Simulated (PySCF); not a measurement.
Someone meant to run CASSCF(6,8)/STO-3G (PySCF) on CH3FSn, singlet, geometry from GFN2-xTB (such geometries of metal compounds can be far from the true shape) (all electrons, no relativity).

PySCF was given this input:
```python
from pyscf import gto, scf, mcscf
import numpy

mol = gto.Mole()
mol.atom = '''
    Sn    0.00308051   -0.06999553    0.39894181
    F    -0.51616396   -1.35906979   -1.12469428
    C     0.47150586    1.65299782   -1.00287197
    H     0.52911049    2.63157791   -0.51923793
    H    -0.29360930    1.70487742   -1.78182082
    H     1.42691372    1.47696210   -1.50655149
'''
mol.basis = 'sto-3g'
mol.verbose = 4
mol.build()

mf = scf.RHF(mol)
mf.kernel()
mc = mcscf.CASSCF(mf, 8, 6)
mc.fix_spin_(ss=0.0)
mc.max_cycle_macro = 1
mc.kernel()
occ = numpy.linalg.eigvalsh(mc.fcisolver.make_rdm1(mc.ci, mc.ncas, mc.nelecas))[::-1]
ss = mc.fcisolver.spin_square(mc.ci, mc.ncas, mc.nelecas)[0]
print('natural occupations', occ.round(4), ' <S^2>', round(ss, 4))
```

Output, abridged:

```
max_cycle_macro = 1
max_cycle_micro = 4
conv_tol = 1e-07
conv_tol_grad = None
orbital rotation max_stepsize = 0.02
orbital rotation threshold for CI restart = 0.01
augmented hessian ah_max_cycle = 30
augmented hessian ah_conv_tol = 1e-12
augmented hessian ah_linear dependence = 1e-14
augmented hessian ah_level shift = 1e-08
augmented hessian ah_start_tol = 2.5
augmented hessian ah_start_cycle = 3
augmented hessian ah_grad_trust_region = 3
kf_trust_region = 3
kf_interval = 4
ci_response_space = 4
ci_grad_trust_region = 3
with_dep4 0
natorb = False
canonicalization = True
sorting_mo_energy = False
ao2mo_level = 2
internal_rotation = False
******** <class 'pyscf.fci.addons.SpinPenaltyFCISolver'> ********
max. cycles = 50
conv_tol = 1e-08
davidson only = True
linear dependence = 1e-12
level shift = 0.001
max iter space = 12
nroots = 1
pspace_size = 400
spin = None
CASCI E = -6100.49103678790  S^2 = 0.0000000
Set conv_tol_grad to 0.000316228
macro iter   1 ( 21 JK    4 micro), CASSCF E = -6100.50222885076  dE = -1.11920629e-02  S^2 = 0.0000000
               |grad[o]|=0.035  |grad[c]|=0.0853  |ddm|=0.0339  |maxRot[o]|=0.276
1-step CASSCF not converged,   1 macro ( 21 JK   4 micro) steps
CASSCF canonicalization
Density matrix diagonal elements [1.93366139e+00 1.94063985e+00 1.93984470e+00 7.68567864e-02
 6.93599603e-02 3.89615167e-02 1.93220765e-04 4.82576383e-04]
CASSCF energy = -6100.50222885076
CASCI E = -6100.50222885076  E(CI) = -8.18181539958096  S^2 = 0.0000000
natural occupations [1.9646e+00 1.9548e+00 1.9195e+00 7.8500e-02 5.5800e-02 2.6400e-02
 2.0000e-04 2.0000e-04]  <S^2> 0.0
```

### Question
What went wrong, and how is it mended?

### Answer
max_cycle_macro is too small. The run doesn't converge: `1-step CASSCF not converged,   1 macro ( 21 JK   4 micro) steps`. Mend: leave the default.
```diff
 mc.fix_spin_(ss=0.0)
-mc.max_cycle_macro = 1
 mc.kernel()
```
The mended run converges to -6100.50568 Eh.
